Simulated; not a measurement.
Cost and result up the ladder for Ag(PMe2H)H (C₂H₈AgP) (12 atoms). The state is a singlet with charge 0. Geometry: PBE0-D4/def2-SVP.

```xyz
12

Ag    0.954   -1.850   -1.553
P    -0.329   -0.389   -0.111
C     0.325   -0.143    1.584
C    -0.610    1.315   -0.729
H    -1.662   -0.790    0.175
H     0.392   -1.117    2.090
H    -0.305    0.535    2.177
H     1.342    0.272    1.515
H     0.364    1.795   -0.902
H    -1.138    1.266   -1.693
H    -1.195    1.921   -0.022
H     1.862   -2.815   -2.532
```

The program on 4 threads of Intel Xeon on a shared host. Times are rough, and most runs start from the orbitals of an earlier one. PBE0-D4/def2-TZVPD serves as the yardstick here, not as an exact answer. Differences are given only for rows in sets of like size (and for xTB, whose basis is part of the method), since another set adds its own error. Binding counts from free atoms at the same level (Ag doublet, P quartet, C triplet, H doublet; other spins of the atoms weren't run), without zero-point energy or a counterpoise term.

In the def2 sets Ag takes a core potential; there is no spin–orbit coupling. LC-ωPBE has ω = 0.4 bohr⁻¹. Correlated methods freeze 7 core orbitals; core or outer-core shells of Ag are correlated, in sets that lack core-valence functions.

Correlated methods converge slowly with the basis.

```
                            level  functions  binding energy per atom (eV)  difference from PBE0-D4/def2-TZVPD (eV)
               BHLYP-D4/def2-TZVP        187                          3.26                                    -0.07
                  PBE-D4/def2-SVP        117                          3.37                                        –
                 PBE-D4/def2-TZVP        187                          3.38                                     0.05
                 B97M-V/def2-TZVP        187                          3.34                                     0.01
                 PBE0-D4/def2-SVP        117                          3.33                                        –
             r2SCAN-D4/def2-TZVPD        229                          3.35                                     0.02
r2SCAN-D4/def2-TZVP (with forces)        187                          3.35                                     0.02
              revPBE-D4/def2-TZVP        187                          3.31                                    -0.02
                BLYP-D4/def2-TZVP        187                          3.33                                     0.00
                LC-ωPBE/def2-TZVP        187                          3.30                                    -0.03
                PBE0-D4/def2-TZVP        187                          3.33                                     0.00
               PBE0-D4/def2-TZVPD        229                          3.33                                     0.00
             r2SCANh-D4/def2-TZVP        187                          3.33                                     0.00
                CCSD(T)/def2-TZVP        187                          3.20                                    -0.13
```

**Question.** Estimate how long each takes.

**Answer.** PBE-D4/def2-SVP 3 s; PBE0-D4/def2-SVP 4 s; BLYP-D4/def2-TZVP 4.8 s; revPBE-D4/def2-TZVP 4.8 s; PBE0-D4/def2-TZVP 6 s; PBE-D4/def2-TZVP 6 s; PBE0-D4/def2-TZVPD 8 s; BHLYP-D4/def2-TZVP 8.5 s; LC-ωPBE/def2-TZVP 9 s; r2SCAN-D4/def2-TZVP (with forces) 9.5 s; r2SCAN-D4/def2-TZVPD 10 s; r2SCANh-D4/def2-TZVP 10 s; B97M-V/def2-TZVP 16 s; CCSD(T)/def2-TZVP 2.2 min. On shared hardware such times vary by a factor of up to 3.
